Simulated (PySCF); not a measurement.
Saddle point of CH₅ClOSi, closed shell (SiHCl ([SiH][Cl]) + CH₄O ([CH3][OH]) → CH₅ClOSi ([CH3][O][SiH2][Cl]); bonds formed: Si1–H3; dative contacts that become bonds: Si1–O4; bonds broken: H3–O4), PBE0-D4/def2-TZVP structure:

Si1  (-1.118, -0.446, -1.175)
Cl2  (0.562, -1.476, -1.851)
H3  (-0.880, 1.118, -0.730)
O4  (-0.555, 0.478, 0.301)
C5  (0.742, 0.477, 0.898)
H6  (-1.945, -1.566, -0.617)
H7  (1.524, 0.576, 0.143)
H8  (0.877, -0.467, 1.429)
H9  (0.794, 1.307, 1.602)
(Å)

Energies are electronic, without zero-point energy. Barriers and step energies count from the start structure reached by relaxing down the imaginary mode; all methods use the PBE0-D4 structures, on which another method's saddle can fall below an end. PySCF 2.14 with density fitting (its default auxiliary sets; JK sets also for MP2 and CCSD(T)); basis: def2-TZVPP, with def2-QZVPP for the basis limit; cores frozen in the correlated methods. B3LYP uses VWN-RPA correlation. Extrapolation: Hartree–Fock as exp(−7.88 √X), correlation as X^−2.97.

```csv
method,barrier (kJ/mol),step energy (kJ/mol)
SPW92,76.4,-198.2
PBE-D4,?,-199.5
r2SCAN-D4,90.3,-226.2
PBE0-D4,106.3,-213.0
B3LYP-D4,111.2,-212.9
BHLYP-D4,134.0,-227.8
wB97M-V,?,-208.8
HF,?,-246.4
MP2,108.8,-230.3
CCSD,130.6,-221.9
CCSD(T),119.1,-218.4
```

Problem. Fill in the withheld barriers. (Judge from chemistry; the value comes from the calculation.)

Solution. The calculation gives: PBE-D4 87.0; wB97M-V 122.1; HF 171.2 kJ/mol. Each is the energy of the saddle less that of the start structure, by the same method.

For comparison, the barrier by CCSD(T) at an estimated basis limit (MP2 extrapolated from triple and quadruple zeta, plus CCSD(T) − MP2 in triple zeta) is 117.4 kJ/mol.

No T1 diagnostic of these runs exceeds 0.014. The restricted Hartree–Fock reference is unstable towards an unrestricted one at one or more of these structures.

Losses and insertions of silylenes and their heavier kin drive the gas-phase chemistry of silicon and germanium vapour deposition.

Labels in which every atom is bracketed show which atoms are joined, not bond orders.

For scale, one of the runs: CCSD(T)/def2-TZVPP, 216 basis functions, launched by `OMP_NUM_THREADS=4 python run.py`. The run took 2.5 min on 4 CPU threads of an AMD EPYC 9R45 (shared host), with 3.2 GiB of host memory at its peak.
